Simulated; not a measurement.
Results at the PBE0-D4/def2-TZVP geometry: LUMO energy (ωB97M-V/def2-TZVPP) -0.32 eV; size of the dipole moment (B3LYP/def2-TZVPP) 1.34 D; HOMO–LUMO gap (PBE/def2-TZVPP) 3.29 eV.

Each molecule was computed in one conformer, which needn't be the lowest.

Problem. Which molecule gave them?
A. `CB(Cl)B[SiH3]`
B. `[CH3][In]([NH2])[TeH]`
C. `O=C[O][GeH3]`
D. `N[SiH](O)CBr`

Solution. A. The others give `[CH3][In]([NH2])[TeH]`: 0.70, 1.88, 3.70; `O=C[O][GeH3]`: 1.86, 1.76, 5.52; `N[SiH](O)CBr`: 1.70, 1.85, 5.03.

B3LYP here is the variant with VWN-RPA as its local correlation; programs differ in this.

Wall-clock times of runs on species here: PBE0-D4/def2-TZVP vibrational analysis (2 runs), 85 s to 2.3 min each. They ran on 2 threads of AMD EPYC 7R13 or Intel Xeon 6975P-C, plus one NVIDIA H100 GPU for one of the runs. Shared hosts and GPUs; development build.
